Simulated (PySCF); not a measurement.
Compound: Cu(SMe2)(SH), C₂H₇CuS₂ (singlet state).
Geometry (PBE0-D3(BJ)/def2-SVP, Å), atoms numbered from 1 in this order:
```xyz
12
C2H7CuS2 angstrom
Cu    -0.670   -0.347   -1.604
S     -0.605   -0.331    0.609
C     -0.284    1.400    1.025
C      0.993   -1.075    1.013
H      0.572    1.789    0.458
H     -0.107    1.495    2.106
H     -1.186    1.965    0.753
H      1.803   -0.602    0.443
H      1.178   -0.990    2.093
H      0.926   -2.136    0.739
S     -0.647   -0.325   -3.745
H     -1.858   -0.925   -3.839
```

Computed at PBE0/pcSseg-1 (pcSseg-2 on Cu) (PySCF, non-relativistic), with Q(63Cu) = −0.22 b, Q(33S) = −0.0678 b: Cu1, 63Cu (I = 3/2): χzz = 42.96 MHz, η = 0.337; S2, 33S (I = 3/2): χzz = 40.09 MHz, η = 0.647; S11, 33S (I = 3/2): χzz = -31.34 MHz, η = 0.812.

Question: Where would the pure quadrupole (NQR) lines of 63Cu at Cu1 fall for the rigid, isolated species?

Answer: From ν = (|χ|/2)√(1 + η²/3): ν = 21.88 MHz (copper bonded to 2 S).

Question: Find the zero-field quadrupole resonance frequencies of 33S at S2.

Answer: From ν = (|χ|/2)√(1 + η²/3): ν = 21.40 MHz (sulfur bonded to 2 C and Cu).

Question: Where would the pure quadrupole (NQR) lines of 33S at S11 fall for the rigid, isolated species?

Answer: From ν = (|χ|/2)√(1 + η²/3): ν = 17.31 MHz (sulfur bonded to Cu and H).

In a crystal, neighbours and librations shift these lines. The basis is small and wasn't made for field gradients, so the couplings can be 20 % off. Field gradients at transition-metal nuclei can change strongly with the functional.

Cost: the PBE0/pcSseg-1 Cu:pcSseg-2 NMR shielding run behind this (12 atoms in its input) took 33 s of wall time on one thread of Arm Neoverse V2, with a peak memory of 1.1 GiB. The host was shared with other jobs.
